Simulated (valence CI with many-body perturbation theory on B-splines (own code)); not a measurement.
# Energy levels of Sg⁹⁹⁺

Method: configuration interaction combined with many-body perturbation theory (CI+MBPT): five valence electrons over a frozen Dirac-Fock core [He], a basis of 11 s, 11 p, 10 d, 8 f, 5 g, 2 h functions for each j, with the one-electron correlation potential Σ1 (screened to all orders), the two-electron term Σ2, the three-electron term Σ3, Breit, model QED; selected single and double excitations, second order for the rest, scaled by the run's own slope (own B-spline code, finite nucleus).

The last digits are not significant, and no measured levels were compared; by estimate large intervals hold to a few tenths of a per cent, small ones and those within an open d or f shell to about a per cent. Among the levels kept, up to 5700 cm⁻¹ of a level comes from second order outside the variational space, and about a tenth of that is noise between levels of different J, which matters for small intervals.

Levels 91 to 107 of 107, with energies above the lowest level, (2s^2 2p1/2^2 2p3/2) J=3/2. "Leading %" is the weight of the configuration and term that name the level; weights of strongly mixed levels are sums over their largest components and can fall short. In the jj column 3d3/2^4 stands for four electrons in 3d with j = 3/2. Lifetimes count E1, E2, E3, M1 and M2 decay at the calculated energies, and are blank where another channel may lead or the interval is too uncertain; long ones can be off by a factor of two.

```
No.  Configuration  Term     J  E (× 10³ cm⁻¹)  Leading %  Lifetime                   Leading jj
 91       2s²2p²5d    ²D   3/2          245050         44   1.71 fs   2s^2 2p1/2^2 5d3/2 (100 %)
 92       2s²2p²5d    ²D   5/2          245990         38    644 as   2s^2 2p1/2^2 5d5/2 (100 %)
 93       2s²2p²5f   ²F°   5/2          246080         43   1.24 fs   2s^2 2p1/2^2 5f5/2 (100 %)
 94       2s²2p²5f   ²F°   7/2          246490         38   1.28 fs   2s^2 2p1/2^2 5f7/2 (100 %)
 95       2s²2p²5g    ²G   7/2          246500         42   2.22 fs   2s^2 2p1/2^2 5g7/2 (100 %)
 96       2s²2p²5g    ²G   9/2          246740         39   2.29 fs   2s^2 2p1/2^2 5g9/2 (100 %)
 97       2s²2p²6s    ⁴P   1/2          256630         45   2.46 fs      2s^2 2p1/2^2 6s (100 %)
 98       2s²2p²6p   ²P°   1/2          256790         48   3.04 fs   2s^2 2p1/2^2 6p1/2 (100 %)
 99       2s²2p²6p   ²P°   3/2          259090         37   8.28 fs   2s^2 2p1/2^2 6p3/2 (100 %)
100       2s²2p²6d    ²D   3/2          259200         44   2.63 fs   2s^2 2p1/2^2 6d3/2 (100 %)
101       2s²2p²6d    ²D   5/2          259740         38   1.11 fs   2s^2 2p1/2^2 6d5/2 (100 %)
102       2s²2p²6f   ²F°   5/2          259790         43   2.14 fs   2s^2 2p1/2^2 6f5/2 (100 %)
103       2s²2p²6f   ²F°   7/2          260030         38   2.21 fs   2s^2 2p1/2^2 6f7/2 (100 %)
104       2s²2p²6g    ²G   7/2          260040         42   3.78 fs   2s^2 2p1/2^2 6g7/2 (100 %)
105       2s²2p²6g    ²G   9/2          260180         39   3.89 fs   2s^2 2p1/2^2 6g9/2 (100 %)
106       2s²2p²6h   ²H°   9/2          260180         42   5.87 fs   2s^2 2p1/2^2 6h9/2 (100 %)
107       2s²2p²6h   ²H°  11/2          260270         39   5.97 fs  2s^2 2p1/2^2 6h11/2 (100 %)
```

A run of the calculation behind this needed 95 s (wall time) on one thread of Arm Neoverse V1. The host was shared, so the time is rough.
